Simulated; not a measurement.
Reaction (redistribution): `C[CH](C)[InH2]` + `C[CH2][Zn][CH2]C` → `C[CH2][InH][CH](C)C` + `C[CH2][ZnH]`

Calculated with an electronic-structure code (gas phase, PBE0-D4/def2-TZVP geometries, no zero-point term in ΔE). CBS: MP2 limit from def2 TZ/QZ plus the TZ coupled-cluster correction, frozen cores. DFT in def2-TZVPP. Elements past krypton have def2 core potentials. For In outer-core shells are correlated without core-valence functions, which leaves a few kJ/mol of doubt a bond. Scalar relativity is left out up to krypton. Each species was taken in one conformer, which may not be the lowest.

| level | ΔE (kJ/mol) |
| --- | --- |
| PBE-QIDH | 1.7 |
| PBE | 5.7 |
| r2SCAN0 | 3.7 |
| MP2/def2-QZVPP | -2.2 |

Q: What does CCSD(T)/CBS give? (An estimate is asked.)

A: The calculation gave: -2.0 kJ/mol. The listed levels differ from it by 3.7, 7.7, 5.7, -0.2 kJ/mol.

Largest T1 diagnostic among the species: 0.013.

At CCSD(T), def2-SVP lies +9.9 kJ/mol from the extrapolated value and def2-TZVPP −0.2 kJ/mol. The D4 term adds −5.3 kJ/mol with B3LYP and −3.3 kJ/mol with PBE0; it sums over pairs of atoms, weighted by their polarisabilities, and B3LYP, whose exchange is more repulsive, gets the larger term.

B3LYP here is the variant with VWN-RPA as its local correlation; programs differ in this.

CCSD(T)/CBS has its own doubt, a few kJ/mol and more with outer-core shells, so smaller differences from it don't rank the levels.

Wall times of runs on species here (9 to 19 atoms): PBE0-D4/def2-TZVPP single point (4 runs), 2 to 7 s each on 2 to 4 threads, plus one NVIDIA H100 GPU for 2 of the runs; PBE0-D4/def2-TZVP vibrational analysis (3 runs), 71 s to 10 min each on 2 to 4 threads, plus one NVIDIA H100 GPU for one of the runs. They ran on AMD EPYC 7R13 or Arm Neoverse V2 (where recorded). Some hosts and some GPUs were shared, and the program was a development build.
